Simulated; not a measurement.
All-electron atom: Es13+ in [Hg] 5f4 6p2.

Method: non-relativistic Kohn-Sham, LB94 model potential, spin-polarised, spherical densities, point nucleus; open shells are filled with parallel spins first (spin-orbit coupling, left out, can overturn this in heavy ions); relativity is left out, which matters for an element this heavy; computed with a radial shooting solver on a logarithmic mesh with Libxc functionals.

Energy parts (eV):
| part | energy |
|---|---|
| kinetic | 831165.29 |
| electron-nucleus | -1950019.74 |
| Hartree | 302012.81 |
(The LB94 potential has no energy functional, so no total or exchange-correlation energy is given.)

Orbitals (lengths in bohr, moments of r in powers of bohr):
orbital	occ.	eigenvalue (eV)	<1/r>
1s up	1	-117491.3	98.48
1s down	1	-117491.3	98.48
2s up	1	-20910.41	23.43
2s down	1	-20910.38	23.43
2p up	3	-20298.49	23.50
2p down	3	-20298.39	23.50
3s up	1	-5594.662	9.290
3s down	1	-5594.033	9.291
3p up	3	-5288.141	9.265
3p down	3	-5287.584	9.266
3d up	5	-4713.018	9.227
3d down	5	-4712.688	9.228
4s up	1	-1654.391	4.264
4s down	1	-1654.136	4.262
4p up	3	-1508.481	4.197
4p down	3	-1508.190	4.194
4d up	5	-1235.007	4.064
4d down	5	-1234.619	4.061
4f up	7	-853.6221	3.863
4f down	7	-853.0081	3.861
5s up	1	-549.3710	2.061
5s down	1	-548.0751	2.064
5p up	3	-489.3239	1.981
5p down	3	-487.9843	1.984
5d up	5	-381.8223	1.810
5d down	5	-380.4178	1.813
5f up	4	-249.1197	1.501
5f down	0	-247.5960	1.506
6s up	1	-244.4777	1.049
6s down	1	-242.4083	1.054
6p up	2	-221.5307	0.9932
6p down	0	-219.3284	0.9978

The highest occupied level is 6p up at -221.53 eV. The configuration is held as typed, so some empty levels lie below it. The electron density at the nucleus is 7.025e+05 e/bohr^3.

Time and hardware: the run behind this needed 0.32 s of wall time on one thread (processor not recorded).
